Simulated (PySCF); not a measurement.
Species: NbCp2Br2, C10H10Br2Nb (doublet state).
Bonds: Nb1–C2, Nb1–C3, Nb1–C4, Nb1–C5, Nb1–C6, Nb1–C12, Nb1–C13, Nb1–C14, Nb1–C15, Nb1–C16, Nb1–Br22, Nb1–Br23, C2–C3, C2–C6, C3–C4, C4–C5, C5–C6, C12–C13, C12–C16, C13–C14, C14–C15, C15–C16. Hydrogens: H7 on C2; H8 on C3; H9 on C4; H10 on C5; H11 on C6; H17 on C12; H18 on C13; H19 on C14; H20 on C15; H21 on C16.

Method: PBE0-D3(BJ)/def2-SVP geometry optimisation, gas phase, def2 core potentials past Kr (PySCF); unrestricted, density fitting, grid level 1; the optimiser is geomeTRIC in internal coordinates, started from a GFN2-xTB structure with every atom displaced at random (about 0.03 Å).

Step 2: E = -152128.0668 eV
```
atom  x, y, z in Å  |  force x, y, z in eV/Å
Nb1     0.6549   -0.0631    0.0021   -1.163   0.498  -0.338
C2     -1.3252    0.2033    1.3084   -0.160  -0.098   0.096
C3     -0.3905    1.1751    1.7320   -0.082   0.285  -0.073
C4      0.6881    0.4966    2.3384    0.309   0.017   0.891
C5      0.4230   -0.8823    2.3090    0.241  -0.081   0.086
C6     -0.7981   -1.0865    1.6239    0.002   0.172   0.127
H7     -2.3009    0.4081    0.8593    0.246  -0.079   0.054
H8     -0.4407    2.2595    1.6730   -0.216   0.033  -0.179
H9      1.5088    0.9992    2.8547    0.106  -0.219  -0.319
H10     1.0741   -1.6484    2.7195    0.044  -0.120  -0.118
H11    -1.2751   -2.0484    1.4530   -0.003  -0.040  -0.094
C12    -1.2260   -0.5833   -1.4385    0.091  -0.045  -0.294
C13    -0.0685   -1.1562   -2.0064    0.230   0.106   0.111
C14     0.8053   -0.0885   -2.3639   -0.075  -0.014  -0.270
C15     0.1454    1.1411   -2.0931   -0.071  -0.204   0.188
C16    -1.0905    0.8385   -1.4947   -0.090  -0.274  -0.203
H17    -2.1077   -1.1215   -1.0884    0.145  -0.009   0.072
H18     0.1815   -2.2099   -2.1015   -0.119  -0.067   0.002
H19     1.7736   -0.2049   -2.8382    0.193   0.023   0.079
H20     0.5188    2.1442   -2.2710    0.193   0.031   0.014
H21    -1.8692    1.5427   -1.2042    0.194   0.108   0.123
Br22    2.4930    1.7241    0.0099    0.065   0.031   0.013
Br23    2.4832   -1.8496   -0.0051   -0.081  -0.057   0.032
```

Step 3: E = -152128.1684 eV
```
atom  x, y, z in Å  |  force x, y, z in eV/Å
Nb1     0.6238   -0.0507   -0.0024   -0.910   0.366  -0.081
C2     -1.3433    0.2038    1.3229    0.244  -0.181   0.132
C3     -0.4034    1.1877    1.7317   -0.255  -0.066  -0.041
C4      0.6760    0.5054    2.3489    0.394   0.188   0.403
C5      0.4299   -0.8744    2.3028   -0.026  -0.176  -0.049
C6     -0.8027   -1.0853    1.6302    0.066   0.317   0.069
H7     -2.3110    0.3930    0.8596    0.094  -0.010   0.051
H8     -0.4777    2.2683    1.6252   -0.084  -0.007  -0.013
H9      1.5490    0.9904    2.7864    0.001  -0.108  -0.132
H10     1.1068   -1.6498    2.6523   -0.002  -0.023  -0.001
H11    -1.2613   -2.0513    1.4307   -0.022  -0.024  -0.015
C12    -1.2323   -0.5827   -1.4483    0.275  -0.378  -0.219
C13    -0.0644   -1.1596   -2.0058   -0.093   0.096   0.087
C14     0.8013   -0.0935   -2.3708    0.129   0.115  -0.079
C15     0.1487    1.1372   -2.0776    0.208  -0.261  -0.049
C16    -1.0907    0.8303   -1.4917   -0.104   0.198  -0.105
H17    -2.0939   -1.1294   -1.0695    0.030  -0.013   0.016
H18     0.1803   -2.2158   -2.0895   -0.104  -0.043  -0.018
H19     1.7945   -0.2020   -2.8010    0.043   0.010   0.044
H20     0.5681    2.1283   -2.2243    0.004   0.035   0.001
H21    -1.8306    1.5547   -1.1546    0.058   0.023   0.031
Br22    2.4635    1.7530    0.0111    0.040  -0.066   0.009
Br23    2.4268   -1.8681    0.0119    0.013   0.006  -0.041
```

Task: Estimate the geometry and energy of step 4. (The exact step hangs on the optimiser's Hessian estimate; all steps are aligned on step 3, rigid shifts and turns removed.)

Result: E = -152128.2032 eV, largest force 0.841 eV/Å
```
atom  x, y, z in Å  |  force x, y, z in eV/Å
Nb1     0.6023   -0.0409   -0.0044   -0.803   0.245   0.054
C2     -1.3480    0.2020    1.3485    0.201  -0.087   0.014
C3     -0.4130    1.1915    1.7513   -0.143  -0.061  -0.008
C4      0.6764    0.5151    2.3673    0.237   0.061   0.012
C5      0.4341   -0.8671    2.3088    0.059  -0.160  -0.058
C6     -0.8025   -1.0804    1.6468    0.091   0.112   0.037
H7     -2.3147    0.3832    0.8869   -0.019   0.034   0.006
H8     -0.5083    2.2686    1.6290   -0.020   0.010   0.046
H9      1.5771    0.9861    2.7553   -0.014  -0.006   0.000
H10     1.1217   -1.6464    2.6279   -0.004   0.002   0.052
H11    -1.2544   -2.0485    1.4371   -0.014   0.005   0.023
C12    -1.2357   -0.5859   -1.4727    0.199  -0.217  -0.068
C13    -0.0641   -1.1601   -2.0181   -0.075  -0.025   0.039
C14     0.8039   -0.0970   -2.3806    0.213   0.088   0.055
C15     0.1544    1.1310   -2.0827    0.223  -0.122  -0.109
C16    -1.0938    0.8297   -1.5101    0.007   0.170  -0.014
H17    -2.0885   -1.1395   -1.0857   -0.027   0.000  -0.006
H18     0.1710   -2.2190   -2.1007   -0.070  -0.017  -0.015
H19     1.8113   -0.2011   -2.7798   -0.011  -0.013   0.002
H20     0.5960    2.1153   -2.2161   -0.079   0.043  -0.003
H21    -1.8134    1.5656   -1.1560   -0.027  -0.023  -0.007
Br22    2.4473    1.7570    0.0158    0.045  -0.065  -0.004
Br23    2.3983   -1.8697    0.0105    0.028   0.028  -0.049
```

The energy changes by -0.0348 eV. The first-order estimate −F·Δx gives -0.0586 eV and the mean of the old and new forces, exact on a quadratic surface, -0.0388 eV. The step makes an angle of 69° with the force vector and moves no atom by more than 0.042 Å.

What follows is the cost of the whole optimisation. The run took 68 min wall on one thread of an Arm Neoverse V2, no GPU, on a shared host, and the process peaked at 2.2 GiB of memory.
